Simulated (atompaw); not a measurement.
LDA (PW92) PAW (atompaw) dataset for Er (Z = 68), scalar-relativistic all-electron reference.

- Element: Er (Z = 68)
- Generator: atompaw 4.2.0.5
- Type: PAW
- Functional: LDA (PW92)
- Relativity: scalar-relativistic
- Frozen core: [Kr] 4d10 4f11
- Valence charge: 11
- Reference configuration: 5s2 5p6 5d1 6s2 6p0
- Partial waves: 5s (bound): rc 2.05 bohr; 6s (bound): rc 1.75 bohr; 5p (bound): rc 2.00 bohr; 6p (bound, empty): rc 2.05 bohr; 5d (bound): rc 2.00 bohr; 5d channel at 0.3 Ry: rc 2.00 bohr
- Local potential: bessel scheme, radius 1.80 bohr
- Core correction: smooth core density matched at 1.15 bohr
- Augmentation charge: sinc compensation charge, radius 1.80 bohr; PAW radius 2.05 bohr; waves and projectors: custom polynom2 7 10 vanderbiltortho

All-electron outer shells of the reference configuration (LDA (PW92), scalar-relativistic, ld1.x):

| shell | level (eV) | outermost node (bohr) | outermost maximum (bohr) |
| --- | --- | --- | --- |
| 4d | -172.45 | 0.25 | 0.51 |
| 5s | -56.15 | 0.60 | 1.10 |
| 5p | -29.88 | 0.65 | 1.26 |
| 4f | -9.68 | – | 0.51 |
| 6s | -4.56 | 1.49 | 3.14 |
| 5d | -2.25 | 0.73 | 1.90 |
| 6p | -1.39 | 1.81 | 4.40 |

Problem. Does the generator finish with these settings?

Solution. Yes, a potential is produced.

Problem. Estimate the cutoffs (Ry, on a coarse ladder) from which the occupation-weighted sum of valence levels, in a spherical-Bessel basis at the reference potential, stays within 10 and 1 mRy of its value at 400 Ry.

Solution. 18 Ry and 25 Ry.

Problem. Does the potential have ghost states?

Solution. No extra level below or beside the all-electron valence levels (s, p, d, f tested).

Problem. Is the overlap operator S = 1 + Σ q|β⟩⟨β| positive definite (Bessel basis up to 400 Ry)?

Solution. Yes: its lowest eigenvalue is 0.35 (s channel).

Time and hardware: the atompaw run behind this took 1.8 min of wall time on one thread (processor not recorded).
